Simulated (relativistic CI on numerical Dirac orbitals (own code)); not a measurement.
## Electric-dipole lines of Mc XII

These numbers are calculated, not measured: Dirac-Coulomb-Breit CI, orbitals from a KLI potential per configuration, model QED (radiative potential, 1s self-energy scaled to tabulated hydrogen-like ionisation energies up to Z = 110 and extrapolated), unscaled Slater integrals (own radial code, finite nucleus).

CI space (outside the closed core [Xe] 4f14 5d10 5f14): 6s2 6p6 6d4, 6s2 6p6 6d3 7s, 6s2 6p6 6d3 6f, 6s2 6p6 6d3 7p, 6s2 6p5 6d5, 6s2 6p6 6d2 7s 7p, 6s2 6p6 6d2 6f 7s, 6s2 6p6 6d3 6g, 6s2 6p6 6d3 8s, 6s2 6p6 6d2 5g 7p, 6s2 6p6 6d2 7s2, 6s2 6p6 6d 6f 7s2, 6s2 6p6 6d 7s2 7p, 6s2 6p6 6d 6g 7s2, 6s2 6p6 6d 7s2 8s, 6p6 6d6, 6p5 6d7. Double excitations out of closed p, d and f shells are left out; levels of such configurations are missing from the list, as are those of other unlisted configurations, and high levels can miss mixing partners.

| λ vac (Å) | Lower | Upper | A (s⁻¹) | E lower (cm⁻¹) | E upper (cm⁻¹) |
| --- | --- | --- | --- | --- | --- |
| 206.92 | 6s2 6p6 6d4 5D_1 [2] | 6s2 6p6 6d3 6f 3P°_2 [131] | 2.15e+10 | 40158 | 523437 |
| 210.36 | 6s2 6p6 6d4 5D_2 [3] | 6s2 6p6 6d3 6f 3F°_3 [142] | 1.40e+10 | 56180 | 531558 |
| 213.44 | 6s2 6p6 6d4 3F_4 [4] | 6s2 6p6 6d3 6f 5I°_5 [134] | 2.04e+10 | 56854 | 525381 |
| 213.59 | 6s2 6p6 6d4 5D_3 [5] | 6s2 6p5 6d5 7P°_4 [139] | 1.18e+10 | 61431 | 529614 |
| 228.50 | 6s2 6p6 6d4 3H_4 [8] | 6s2 6p6 6d3 7p 3G°_4 [145] | 1.02e+10 | 96478 | 534105 |
| 232.90 | 6s2 6p6 6d4 3H_5 [10] | 6s2 6p6 6d3 7p 3G°_4 [145] | 3.41e+10 | 104733 | 534105 |
| 233.66 | 6s2 6p6 6d4 3H_4 [8] | 6s2 6p6 6d3 7p 5F°_3 [132] | 1.57e+10 | 96478 | 524458 |
| 234.42 | 6s2 6p6 6d4 5D_3 [9] | 6s2 6p6 6d3 7p 5D°_2 [133] | 1.90e+10 | 98248 | 524825 |
| 234.52 | 6s2 6p6 6d4 3H_6 [12] | 6s2 6p6 6d3 7p 3G°_5 [151] | 4.24e+10 | 109395 | 535790 |
| 235.10 | 6s2 6p6 6d4 3H_6 [12] | 6s2 6p6 6d3 7p 3H°_6 [147] | 1.17e+10 | 109395 | 534747 |
| 235.57 | 6s2 6p6 6d4 3F_4 [17] | 6s2 6p6 6d3 7p 3D°_3 [176] | 2.50e+10 | 134832 | 559343 |
| 236.09 | 6s2 6p6 6d4 3F_4 [4] | 6s2 6p6 6d3 7p 3G°_3 [110] | 3.31e+10 | 56854 | 480420 |
| 236.15 | 6s2 6p6 6d4 5D_2 [3] | 6s2 6p6 6d3 7p 3D°_1 [109] | 2.28e+10 | 56180 | 479646 |
| 236.58 | 6s2 6p6 6d4 5D_3 [5] | 6s2 6p6 6d3 7p 3D°_2 [113] | 2.63e+10 | 61431 | 484121 |
| 237.46 | 6s2 6p6 6d4 3G_4 [15] | 6s2 6p6 6d3 7p 1G°_4 [150] | 2.01e+10 | 114476 | 535603 |
| 240.17 | 6s2 6p6 6d4 3H_5 [10] | 6s2 6p6 6d3 7p 5G°_4 [130] | 1.06e+10 | 104733 | 521104 |
| 282.27 | 6s2 6p6 6d4 3F_4 [4] | 6s2 6p6 6d3 7p 3D°_3 [86] | 6.83e+09 | 56854 | 411125 |
| 283.07 | 6s2 6p6 6d4 5D_2 [3] | 6s2 6p6 6d3 7p 3P°_2 [85] | 8.41e+09 | 56180 | 409456 |
| 285.96 | 6s2 6p6 6d4 5D_3 [5] | 6s2 6p6 6d3 7p 3D°_3 [86] | 9.84e+09 | 61431 | 411125 |
| 287.34 | 6s2 6p6 6d4 5D_3 [5] | 6s2 6p6 6d3 7p 3P°_2 [85] | 1.12e+10 | 61431 | 409456 |
| 287.52 | 6s2 6p6 6d4 3H_5 [10] | 6s2 6p6 6d3 7p 3G°_4 [102] | 7.48e+09 | 104733 | 452531 |
| 290.68 | 6s2 6p6 6d4 3H_5 [10] | 6s2 6p6 6d3 7p 3G°_5 [100] | 9.07e+09 | 104733 | 448749 |
| 292.06 | 6s2 6p6 6d4 5D_1 [2] | 6s2 6p6 6d3 7p 3D°_2 [79] | 1.02e+10 | 40158 | 382556 |
| 294.62 | 6s2 6p6 6d4 3H_4 [8] | 6s2 6p6 6d3 7p 5D°_4 [94] | 1.56e+10 | 96478 | 435901 |
| 294.68 | 6s2 6p6 6d4 3H_6 [12] | 6s2 6p6 6d3 7p 3G°_5 [100] | 1.20e+10 | 109395 | 448749 |
| 297.85 | 6s2 6p6 6d4 3F_4 [4] | 6s2 6p6 6d3 7p 3F°_4 [83] | 2.09e+10 | 56854 | 392598 |
| 298.04 | 6s2 6p6 6d4 5D_2 [3] | 6s2 6p6 6d3 7p 5P°_1 [82] | 1.67e+10 | 56180 | 391709 |
| 298.72 | 6s2 6p6 6d4 3P_0 [1] | 6s2 6p6 6d3 7p 3D°_1 [65] | 1.85e+10 | 0 | 334756 |
| 300.10 | 6s2 6p6 6d4 3H_6 [12] | 6s2 6p6 6d3 7p 3I°_6 [96] | 1.14e+10 | 109395 | 442619 |
| 300.58 | 6s2 6p6 6d4 5D_2 [7] | 6s2 6p6 6d3 7p 5F°_3 [89] | 1.08e+10 | 94277 | 426963 |
| 300.76 | 6s2 6p6 6d4 5D_2 [3] | 6s2 6p6 6d3 7p 3F°_3 [81] | 1.05e+10 | 56180 | 388668 |
| 301.37 | 6s2 6p6 6d4 3F_4 [4] | 6s2 6p6 6d3 7p 3F°_3 [81] | 8.79e+09 | 56854 | 388668 |
| 301.96 | 6s2 6p6 6d4 5D_3 [5] | 6s2 6p6 6d3 7p 3F°_4 [83] | 4.76e+09 | 61431 | 392598 |
| 303.71 | 6s2 6p6 6d4 5D_1 [2] | 6s2 6p6 6d3 7p 3D°_2 [72] | 6.22e+09 | 40158 | 369414 |
| 303.79 | 6s2 6p6 6d4 1I_6 [24] | 6s2 6p6 6d3 7p 3G°_5 [116] | 1.44e+10 | 160410 | 489579 |
| 309.03 | 6s2 6p6 6d4 3F_4 [4] | 6s2 6p6 6d3 7p 3I°_5 [78] | 4.12e+09 | 56854 | 380451 |
| 310.26 | 6s2 6p6 6d4 3H_6 [12] | 6s2 6p6 6d3 7p 3I°_5 [90] | 6.09e+09 | 109395 | 431710 |
| 311.41 | 6s2 6p6 6d4 5D_3 [5] | 6s2 6p6 6d3 7p 3D°_2 [79] | 7.71e+09 | 61431 | 382556 |
| 353.76 | 6s2 6p6 6d3 7s 5F_4 [39] | 6s2 6p6 6d3 7p 3G°_4 [145] | 1.43e+10 | 251424 | 534105 |
| 354.48 | 6s2 6p6 6d3 7s 5F_3 [36] | 6s2 6p6 6d3 7p 5G°_4 [130] | 2.31e+10 | 238999 | 521104 |
| 354.55 | 6s2 6p6 6d3 7s 5F_4 [39] | 6s2 6p6 6d3 7p 5G°_5 [143] | 2.18e+10 | 251424 | 533468 |
| 357.54 | 6s2 6p6 6d3 7s 3G_5 [41] | 6s2 6p6 6d3 7p 3G°_5 [151] | 1.37e+10 | 256101 | 535790 |
| 358.88 | 6s2 6p6 6d3 7s 3G_5 [41] | 6s2 6p6 6d3 7p 3H°_6 [147] | 2.58e+10 | 256101 | 534747 |
| 362.80 | 6s2 6p6 6d3 7s 5F_2 [33] | 6s2 6p6 6d3 7p 3G°_3 [110] | 2.22e+10 | 204783 | 480420 |
| 369.60 | 6s2 6p6 6d3 7s 3H_4 [44] | 6s2 6p6 6d3 7p 1G°_4 [150] | 1.35e+10 | 265042 | 535603 |

Terms are leading LS components. Brackets give the number of a level in order of energy, since labels repeat. The list gives strong lines, with weight on those to low levels, without lines whose two gauges differ by over a factor of 2.5, among the lowest 200 of 1847 levels, so that lines to higher ones, which can be the strongest, are missing. Levels whose partners in the same complex of configurations lie outside the list can be far off, and so can their lines. Rates are taken at the computed energies, electric ones in the length gauge.

At this charge energies of transitions that change n are usually good to better than 1 %, and those within a shell (Δn = 0) to a few per cent. Terms inside the open d or f shell come out 10 to 20 % too wide with unscaled integrals. Levels and lines within the n = 5 or 6 shells can be off by up to 10 % or somewhat more, and those that change n by about 2 %, since core polarisation is missing.

LS names give the leading component of a level, which can be under half, so a name can repeat, a term be missing and a line seem to break the LS rules.

Time and hardware: the run behind this took 3 s on one thread of Intel Xeon Platinum 8488C (Sapphire Rapids). The host was shared with other jobs.
